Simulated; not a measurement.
GaC₆⁺. Total charge 1; triplet. Geometry r2SCAN-D4/def2-SVP, that of the charge +1 singlet; atoms count from 1.

```tsv
atom	x (Å)	y (Å)	z (Å)
Ga1	0.7375	-2.9547	-1.0513
C2	-0.3579	0.2239	-0.8771
C3	-0.3730	1.4830	0.5293
C4	0.2202	-0.8669	-0.3106
C5	0.1797	0.8745	1.5720
C6	-0.7666	1.4611	-0.7385
C7	0.3601	-0.2210	0.8761
```

At PBE0-D4/def2-TZVP a singlet of charge 1 lies 1.25 eV below the triplet at the same geometry. The structure comes from a short search, and lower isomers may exist.

Problem. Estimate the Mulliken populations from the PBE0/def2-TZVP orbitals of the program.

Solution. 
```csv
atom,charge (e),spin (α − β)
Ga1,0.63,0.04
C2,0.14,0.24
C3,0.10,-0.06
C4,-0.19,0.01
C5,0.08,0.77
C6,0.08,0.77
C7,0.14,0.24
```
Mulliken values depend strongly on the basis.

Problem. Where does the spin sit?

Solution. Summed by element: Ga 0.04, C 1.96, of 2 unpaired in all. Largest on single atoms: C6 0.77, C5 0.77, C2 0.24.

Problem. And the Mayer bond orders between heavy atoms (over 0.3)?

Solution. Ga1–C4 0.38 (2.27 Å); C2–C4 1.43 (1.36 Å); C2–C6 1.47 (1.31 Å); C2–C7 0.31 (1.95 Å); C3–C5 1.52 (1.33 Å); C3–C6 1.52 (1.33 Å); C4–C7 1.43 (1.36 Å); C5–C7 1.47 (1.31 Å).
